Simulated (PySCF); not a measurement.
**Dipole moment and polarisability of `FC1=C[Se]CC1`**

C4H5FSe.
Structure used (PBE0-D3(BJ)/def2-SVP), in Å, numbered top down from 1:
```xyz
11
C4H5FSe angstrom
F      2.329    0.731   -0.949
C      1.473   -0.119   -0.387
C      1.821   -1.035    0.519
Se     0.364   -2.115    1.074
C     -0.796   -0.788    0.180
C      0.057   -0.091   -0.874
H      2.831   -1.194    0.896
H     -1.131   -0.081    0.952
H     -1.670   -1.303   -0.239
H      0.003   -0.613   -1.848
H     -0.279    0.944   -1.045
```

Level: wB97X-D/def2-SVPD (PySCF), static field, nuclei fixed, core orbitals frozen in the response. The polarisability tensor in these axes (au):

```
x    71.84   1.58   1.16
y     1.58  74.37 -15.29
z     1.16 -15.29  69.86
```

Q: Diagonalise the tensor; give its mean and Δα, where Δα² is half the sum of the squared differences of the eigenvalues.

A: Principal values 56.42, 72.06 and 87.58 au; mean 72.02 au = 10.67 Å³ = 11.87 × 10⁻⁴⁰ C²·m²/J; Δα = 26.99 au (37 % of the mean).

Q: What is the dipole moment, and where does it point?

A: (-1.43, 0.40, -0.40) D, 1.54 D in size, pointing from the negative to the positive side. Measured along this direction, the outermost atoms are H7 at the negative end and H9 at the positive end.

Q: In a dilute gas of rigid molecules at 298 K, how does the orientational term μ²/3kT compare with the electronic polarisability?

A: In Gaussian units μ²/3kT = 19.09 Å³ against 10.67 Å³, a ratio of 1.79; the Debye molar polarisation (4π/3)N_A(α + μ²/3kT) is 75.1 cm³/mol, leaving out the vibrational part.

Q: Give the principal axes and the span of the nuclei along them.

A: Largest value along (0.03, 0.76, -0.65), where the nuclei span 3.68 Å; middle along (0.99, 0.06, 0.11), 4.60 Å; least along (-0.12, 0.65, 0.75), 2.59 Å. The strongest response doesn't lie along the longest of the three spans.

Q: What depolarisation ratio follows for Rayleigh scattering of linearly polarised light, taking the static tensor?

A: ρ = 3Δα²/(45ᾱ² + 4Δα²) = 2185.2/(233420 + 2913.6) = 0.00925.

One conformer (not necessarily the lowest) at the PBE0-D3(BJ)/def2-SVP geometry, without solvent, vibrations or thermal averaging. The calculation is non-relativistic, for selenium too.

The TDDFT wB97X-D/def2-SVPD run behind this (11 atoms in its input) took 29 s of wall time on one thread of Intel Xeon Platinum 8488C, with a peak memory of 0.81 GiB. The host was shared with other jobs, which can slow a run.
